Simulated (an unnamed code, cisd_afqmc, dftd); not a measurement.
Species: C3H5N, charge 0, singlet. C3H5N (SMILES CC[N+]#[C-]).
B3LYP-D3(BJ)/def2-TZVP minimum from the unnamed code:
```
C
H 1 1.0915
H 1 1.0915 2 107.51
N 1 1.4250 2 107.93 3 -116.18
C 4 1.1649 3 150.25 1 -177.39
C 1 1.5245 2 110.81 3 121.22
H 6 1.0897 1 110.68 2 60.22
H 6 1.0897 7 108.47 1 -121.61
H 6 1.0905 7 108.67 8 -117.97
```
Charge 0, spin multiplicity 1.

Property: enthalpy of formation at 298 K (by atomisation, with harmonic B3LYP-D3(BJ) thermal terms and the atoms' measured values of the G2/97 table; no spin-orbit terms), in kcal/mol. Radicals and triplets start from unrestricted determinants; spin-orbit coupling is neglected. Correlated methods leave the cores frozen. Rows without X2C or -DK are non-relativistic. The Monte Carlo rows (phaseless AFQMC, CISD trial, step 0.005/hartree) carry one-sigma bars that omit the constraint's bias. Outlying blocks are dropped, and bars are widened where a walk drifts. Over all cases where full CI ran beside it in this data, AFQMC minus full CI had a median of +0.1 mEh and passed +0.4 mEh in a tenth of the cases. CBS(X,Y): correlation extrapolated as X^-3, Hartree-Fock from the larger set (Q,5: extrapolated as (X+1)exp(-9√X)). A bracket is a step between two methods taken in the basis named. Functionals run without relativity, which enters their misses. Double hybrids freeze cores in their MP2 part. '+ core + X2C': CCSD(T) terms for core correlation (cc-pwCVTZ) and scalar relativity (cc-pVTZ-DK). Where a partner has so few electrons that a lower coupled-cluster level is exact, that level stands in.

Measured: 33.9 kcal/mol, 141.7 kJ/mol (CRC Handbook, as tabulated in the package chemicals); atomic spin-orbit terms, which the calculations lack, would raise the computed values.

```csv
level,program,enthalpy of formation at 298 K (kcal/mol),error against that value
CAM-B3LYP/def2-TZVPD,unnamed code,33.6,-0.3
B2PLYP-D3(BJ)/def2-TZVPD,unnamed code + dftd3,41.3,7.4
CCSD/cc-pVDZ,unnamed code,116.5,82.6
CCSD/cc-pVTZ,unnamed code,75.5,41.6
CCSDT(Q)/cc-pVDZ,unnamed code,104.9,71.0
AFQMC/CISD/cc-pVTZ,cisd_afqmc,60.4 ± 0.3,26.5
"CCSD(T)/CBS(cc-pVQZ,cc-pV5Z) + [AFQMC/CISD - CCSD(T)]/cc-pVTZ + core + X2C",unnamed code + cisd_afqmc,35.7 ± 0.3,1.8
"CCSD(T)/CBS(cc-pVQZ,cc-pV5Z) + [CCSDT(Q) - CCSD(T)]/cc-pVDZ + core + X2C",unnamed code,35.4,1.5
```
